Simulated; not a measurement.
Cost and result up the ladder for mer-MoBr3(THF)3 (C₁₂H₂₄Br₃MoO₃) (43 atoms). The state is a quartet with charge 0. Geometry: r2SCAN-D4/def2-SVP.

```xyz
43

Br    1.677   -1.572   -1.280
Br   -0.909    2.255    1.006
Br    2.377    2.121   -0.861
C    -2.450   -0.734    0.109
C    -3.064   -2.100    0.360
C    -2.202   -2.624    1.511
C    -0.810   -2.166    1.101
C     1.389    0.742    2.896
C     2.507    0.263    3.800
C     3.670    0.157    2.812
C     3.009   -0.455    1.592
C    -0.386    0.158   -3.252
C    -1.149    0.961   -4.287
C    -0.820    2.392   -3.863
C    -0.916    2.317   -2.350
Mo    0.554    0.493   -0.196
O    -1.038   -0.927    0.381
O     1.623    0.035    1.638
O    -0.531    0.936   -2.024
H    -2.542   -0.367   -0.924
H    -2.827    0.043    0.795
H    -4.135   -2.037    0.608
H    -2.952   -2.746   -0.528
H    -2.504   -2.150    2.460
H    -2.258   -3.716    1.640
H    -0.133   -1.948    1.941
H    -0.306   -2.866    0.413
H     0.370    0.496    3.228
H     1.442    1.824    2.698
H     2.693    0.964    4.627
H     2.270   -0.725    4.231
H     4.053    1.162    2.568
H     4.509   -0.455    3.177
H     3.443   -0.143    0.634
H     2.960   -1.555    1.628
H    -0.775   -0.850   -3.051
H     0.687    0.080   -3.486
H    -0.827    0.719   -5.311
H    -2.233    0.770   -4.212
H     0.209    2.650   -4.162
H    -1.502    3.147   -4.282
H    -0.234    2.990   -1.816
H    -1.940    2.461   -1.970
```

The program on 4 threads of AMD EPYC 7R13 on a shared host and a share (37 GiB) of an NVIDIA H100 80GB HBM3. Times are rough, and most runs start from the orbitals of an earlier one. PBE0-D4/def2-TZVP serves as the yardstick here, not as an exact answer. Differences are given only for rows in sets of like size (and for xTB, whose basis is part of the method), since another set adds its own error. Binding counts from free atoms at the same level (Br doublet, C triplet, Mo septet, O triplet, H doublet; other spins of the atoms weren't run), without zero-point energy or a counterpoise term.

In the def2 sets Mo takes a core potential; there is no spin–orbit coupling. Correlated methods freeze 42 core orbitals; core or outer-core shells of Br, Mo are correlated, in sets that lack core-valence functions. The rows differ in basis, and correlated rows in double-zeta sets carry the largest basis error. Single mean-field runs in def2-SVP, def2-TZVP are fitted with def2-universal-jkfit. No other spin state of charge 0 was run.

Correlated methods converge slowly with the basis, most of all in double-zeta sets.

```json
{"level": "MP2/def2-SVP", "functions": "457", "binding energy per atom (eV)": "4.03", "difference from PBE0-D4/def2-TZVP (eV)": "–"}
{"level": "PBE-D4/def2-SVP", "functions": "457", "binding energy per atom (eV)": "4.29", "difference from PBE0-D4/def2-TZVP (eV)": "–"}
{"level": "PBE-D4/def2-TZVP (with forces)", "functions": "793", "binding energy per atom (eV)": "4.23", "difference from PBE0-D4/def2-TZVP (eV)": "0.07"}
{"level": "B97M-V/def2-TZVP", "functions": "793", "binding energy per atom (eV)": "4.12", "difference from PBE0-D4/def2-TZVP (eV)": "-0.04"}
{"level": "r2SCAN-D4/def2-TZVP", "functions": "793", "binding energy per atom (eV)": "4.14", "difference from PBE0-D4/def2-TZVP (eV)": "-0.02"}
{"level": "PBE0-D4/def2-TZVP", "functions": "793", "binding energy per atom (eV)": "4.16", "difference from PBE0-D4/def2-TZVP (eV)": "0.00"}
{"level": "PBE0-D4/def2-SVP", "functions": "457", "binding energy per atom (eV)": "4.22", "difference from PBE0-D4/def2-TZVP (eV)": "–"}
```

Question: Estimate how long each takes.

Answer: PBE-D4/def2-SVP 7 s; PBE0-D4/def2-SVP 7 s; MP2/def2-SVP 8 s; PBE-D4/def2-TZVP (with forces) 12 s; r2SCAN-D4/def2-TZVP 13 s; PBE0-D4/def2-TZVP 14 s; B97M-V/def2-TZVP 18 s. On shared hardware such times vary by a factor of up to 3.
